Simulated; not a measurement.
A geometry optimisation was started from the structure below. [Al(OSiH3)2]+ (intended: SMILES [SiH3][O][Al+][O][SiH3]), every atom displaced at random, sigma 0.10 A.

```xyz
11

Al     0.0321     0.0048    -0.0054
O     -1.3632     0.0534     0.9399
Si    -2.7605     0.3878     1.9583
H     -2.6006    -0.5933     2.8278
H     -3.7286     0.0836     0.8166
H     -2.7201     1.7773     2.1731
O      1.2113    -0.1732    -0.9026
Si     2.7833    -0.3980    -2.0080
H      2.3281    -1.1986    -2.9731
H      3.8569    -0.9151    -0.8986
H      2.9613     0.9712    -1.9279
```
Charge +1, spin multiplicity 1.

The numbers are results of PBE/def2-TZVP, restricted as run, not measurements.

After 11 energy evaluations the energy has fallen by 2.31 eV and the intended bonds are there. The end point (D3): very flat minimum (lowest mode 8i cm⁻¹; its symmetry is not resolved).

Final geometry:
Bond lengths (Å): Al1–O2 1.621, Al1–O7 1.621, O2–Si3 1.714, Si3–H4 1.485, Si3–H5 1.485, Si3–H6 1.485, O7–Si8 1.714, Si8–H9 1.485, Si8–H10 1.485, Si8–H11 1.485; angles (°): O2–Al1–O7 180.0, Al1–O2–Si3 180.0, O2–Si3–H4 105.7, O2–Si3–H5 105.7, O2–Si3–H6 105.7, H4–Si3–H5 113.0, H4–Si3–H6 112.9, H5–Si3–H6 113.0, Al1–O7–Si8 180.0, O7–Si8–H9 105.7, O7–Si8–H10 105.7, O7–Si8–H11 105.7, H9–Si8–H10 113.0, H9–Si8–H11 113.0, H10–Si8–H11 113.0.

Bonds are judged by distance (1.2 times the sum of covalent radii, 1.32 for bridging hydrogen, 1.5 where pieces are held stiffly; atoms across a flat four-ring of two O, N, S or halogen bridges, and doubly bridged s-block atoms, are not joined).
